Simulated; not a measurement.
Pt4+, 74 electrons, occupied as [Kr] 4d10 4f14 5s2 5p5 5d6 6p1 (not the ground configuration). Method: Dirac Kohn-Sham, PBE, spin-unpolarised, spherical densities, finite nucleus; open shells are shared between the two j in proportion to 2j + 1; Fermi nuclear charge, rms radius 5.427 fm; computed with a radial shooting solver on a logarithmic mesh with Libxc functionals.

Normalised radial functions P(r) = r R(r) (large component), r in bohr:

r          4f7/2    5p3/2    6p1/2
0.001172  0.0000   0.0019   0.0043
0.001576  0.0000   0.0032   0.0059
0.002136  0.0000   0.0057   0.0083
0.002872  0.0000   0.0097   0.0117
0.003893  0.0000   0.0168   0.0168
0.005234  0.0000   0.0280   0.0241
0.007093  0.0000   0.0465   0.0349
0.009537  0.0001   0.0743   0.0495
0.01292   0.0003   0.1158   0.0693
0.01738   0.0009   0.1694   0.0922
0.02355   0.0025   0.2321   0.1149
0.03166   0.0071   0.2822   0.1264
0.04291   0.0196   0.2851   0.1106
0.05769   0.0495   0.1938   0.0520
0.07819   0.1188  -0.0202  -0.0516
0.1051    0.2544  -0.2817  -0.1524
0.1425    0.4956  -0.4120  -0.1670
0.1915    0.8277  -0.2038  -0.0314
0.2596    1.1881   0.2932   0.1842
0.349     1.4066   0.6072   0.2485
0.473     1.3590   0.3029   0.0221
0.636     1.0635  -0.4564  -0.3081
0.8619    0.6555  -1.0579  -0.3894
1.159     0.3155  -1.0497  -0.0559
1.57      0.1069  -0.6183   0.4714
2.111     0.0247  -0.2252   0.7582
2.862     0.0031  -0.0441   0.6326
3.847     0.0002  -0.0043   0.3063
5.214     0.0000  -0.0001   0.0751
7.01      0.0000  0.0000   0.0083

4f7/2: eigenvalue -128.58 eV, 0 radial nodes, <r> = 0.517 bohr, 90 % of the charge inside 0.833 bohr. 5p3/2: eigenvalue -108.63 eV, 3 radial nodes at r = 0.0764, 0.219, 0.537 bohr, <r> = 1.10 bohr, 90 % of the charge inside 1.58 bohr. 6p1/2: eigenvalue -37.147 eV, 4 radial nodes at r = 0.0680, 0.200, 0.482, 1.20 bohr, <r> = 2.43 bohr, 90 % of the charge inside 3.46 bohr.

Cost: the run behind this took 0.16 s on one thread (processor not recorded).
